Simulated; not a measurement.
Reactions of `CCC(=S)S`.

Calculated with an electronic-structure code (gas phase, PBE0-D4/def2-TZVP geometries, no zero-point term in ΔE). CBS: MP2 limit from def2 TZ/QZ plus the TZ coupled-cluster correction, frozen cores. This one scheme is used for every species, atoms too. For atomizations the MP2-based limit and the directly extrapolated one differ by several kJ/mol either way, and by 10 to 25 for some Ge, Se and Sn compounds, so smaller differences from it don't rank the levels. Open shells (•) are unrestricted, without spin–orbit coupling. Spin–orbit coupling would lower the free atoms: a little for C, S. def2 core potentials past Kr. For Ga, I outer-core shells are correlated without core-valence functions, so the limit isn't a true one: a few kJ/mol of doubt a bond, and 10 to 20 or more in all where bonds break to atoms. Scalar relativity is left out up to krypton. Each species was taken in one conformer, which may not be the lowest.

Task: Order these by ΔE at CCSD(T)/CBS, lowest first. (Estimate.)
A. `CCC(=S)S` + H₂O → `OC(=S)S` + ethane
B. `CCC(=S)S` + H₂ → `CCC=S` + H₂S
C. `CCC(=S)S` + H₂O → `CCC(O)=S` + H₂S
D. `CCC(=S)S` → 3 C• + 6 H• + 2 S•
E. `CCC(=S)S` + `[OH][AlH][I]` → `CC[O][AlH][I]` + `S=CS`
F. `CCC(=S)S` + `[NH2][GaH2]` → `CC[NH][GaH2]` + `S=CS`

Result: B (-6.6 kcal/mol), A (+2.2 kcal/mol), C (+4.9 kcal/mol), F (+12.7 kcal/mol), E (+16.0 kcal/mol), D (+987.0 kcal/mol).

Largest T1 diagnostic: 0.018, for `S=CS`.

Wall-clock times of runs on species here (2 to 12 atoms): PBE0-D4/def2-TZVP relaxation (13 runs), 0.15 s to 2.6 min each; PBE0-D4/def2-TZVP vibrational analysis (11 runs), 0.15 s to 5.7 min each. They ran on 2 to 4 threads of various AMD EPYC, Arm Neoverse and Intel Xeon processors (where recorded). Some hosts were shared, so the times are rough. The program was a development build.
